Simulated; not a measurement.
Gas-phase electronic energies from the program, PBE0-D4/def2-TZVP geometries. CCSD(T)/CBS adds triple-zeta CCSD(T) − MP2 to the extrapolated MP2 energy (def2 sets, frozen cores). DFT in def2-TZVPP. Each species was taken in one conformer, which may not be the lowest.

`C=C[Si](N)(N)Cl` + `CB(C)CO` → `C=C[Si](N)(N)O` + `CB(C)CCl`  (redistribution)

Problem. Is it downhill or uphill in electronic energy at CCSD(T)/CBS, and by how much? (An estimate is asked.)

Solution. Computed: Downhill: ΔE = -0.35 eV.

Problem. What do these levels give: r2SCAN-D4, PBE0-D4, PBE, PBE0, HF/def2-QZVPP, MP2/CBS(def2)? (Estimate.)

Solution. Computed: r2SCAN-D4 -0.30, PBE0-D4 -0.25, PBE -0.24, PBE0 -0.25, HF/def2-QZVPP -0.34, MP2/CBS(def2) -0.37 eV.

Largest T1 diagnostic among the species: 0.011.

In def2-TZVPP, CCSD(T) changes the Hartree–Fock value by −0.05 eV (the triples alone add −0.01 eV) and MP2 changes it by −0.06 eV.

Wall-clock times of runs on species here: CCSD(T)/def2-TZVPP single point (4 runs), 5.5 s to 6.5 min each. They ran on 2 to 4 threads of various AMD EPYC, Arm Neoverse and Intel Xeon processors, plus one NVIDIA H100 GPU for 2 of the runs. Shared hosts and GPUs; development build.
